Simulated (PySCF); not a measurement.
A PySCF script (with the pyscf-properties extension) for the NMR shieldings of SMILES C=C(C#N)C[Se][SiH2]N[SiH3], C4H10N2SeSi2, on a GFN2-xTB geometry:

```python
import basis_set_exchange as bse
import numpy as np
from pyscf import gto, dft
from pyscf.prop import nmr

atoms = """
C    -3.188026   -0.503447   -0.526709
C    -1.922352   -0.198391   -0.815808
C    -0.989317   -1.224348   -1.103746
N    -0.230277   -2.045561   -1.357283
C    -1.390704    1.194143   -0.855124
Se   -1.031339    1.902911    0.977709
Si    0.662172    0.473268    1.571352
N     1.821364    0.519718    0.306387
Si    3.035844   -0.675417   -0.070178
H    -3.903439    0.270129   -0.302119
H    -3.533924   -1.522542   -0.496956
H    -0.451488    1.253464   -1.405915
H    -2.122646    1.882508   -1.279598
H     1.116692    1.003480    2.853464
H     0.138825   -0.882614    1.669329
H     1.953559    1.420379   -0.127035
H     2.348078   -1.927265   -0.344140
H     3.739271   -0.120729   -1.225926
H     3.937904   -0.810433    1.077906
"""
names = dict.fromkeys(["C", "N", "Se", "Si", "H"], "pcSseg-1")
basis = {el: gto.basis.parse(bse.get_basis(n, elements=[el], fmt="nwchem")) for el, n in names.items()}
mol = gto.M(atom=atoms, basis=basis, charge=0, verbose=0)
mf = dft.RKS(mol, xc="PBE0")
mf.grids.level = 2
mf.grids.alignment = dft.numint.BLKSIZE   # the property module wants whole blocks of grid points
mf.conv_tol = 1e-9
mf.kernel()

calc = nmr.RKS(mf)   # GIAO
C = mf.mo_coeff
Co = C[:, mf.mo_occ > 0]
resp = mf.gen_response(singlet=True, hermi=2)
def vind(x):   # induced exchange potential for any number of trial vectors
    d = np.einsum("pi,xij,qj->xpq", C, 2 * x.reshape(-1, C.shape[1], Co.shape[1]), Co, optimize=True)
    return np.einsum("xpq,pi,qj->xij", resp(d - d.transpose(0, 2, 1)), C, Co, optimize=True).ravel()
mo1, _ = nmr.rhf.solve_mo1(calc, with_cphf=vind)
sigma = calc.kernel(mo1)
for i, s in enumerate(sigma):   # ppm
    print("%2d %-2s %9.2f" % (i, mol.atom_pure_symbol(i), np.trace(s) / 3))
```

Q: What does it print?

A: 
```
 0 C      42.77
 1 C      54.33
 2 C      61.39
 3 N     -51.00
 4 C     155.99
 5 Se   1630.46
 6 Si    375.33
 7 N     260.07
 8 Si    403.74
 9 H      25.25
10 H      25.15
11 H      28.18
12 H      28.58
13 H      26.25
14 H      25.96
15 H      31.99
16 H      26.54
17 H      27.00
18 H      26.93
```

These numbers come from an equivalent density-fitted implementation of the same equations, which agrees with the script to about 0.01 ppm for H and up to a few tenths of a ppm for heavy atoms, so last digits may differ.

Relativistic effects, spin–orbit coupling among them, are left out; they matter for Se and for the light atoms bonded to it.

Size and cost of the density-fitted run: 241 basis functions, 2.8 min wall time on 1 thread of an Arm Neoverse N1, shared host; peak memory 1.2 GiB.
